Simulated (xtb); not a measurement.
H3Sn, charge +1, singlet, from a rough starting geometry (GFN-xTB shapes and energies of metal compounds can be far from the true ones).

xtb was given this input:
```
$ xtb mol.xyz --gfn 2 --chrg 1 --opt vtight --json

# file mol.xyz
4

Sn     0.01506871     0.03084478    -0.05691610
H      0.67296671    -0.42540133     1.49563651
H     -0.41416213     1.64666171    -0.24382531
H     -0.25312972    -1.19494056    -1.24808078
```

Task: What does this run give for the total energy at the end of the optimisation, HOMO-LUMO gap?

Result: 
| Item | Result |
|---|---|
| total energy at the end of the optimisation | -3.110735 Ha |
| HOMO-LUMO gap | 4.28 eV |
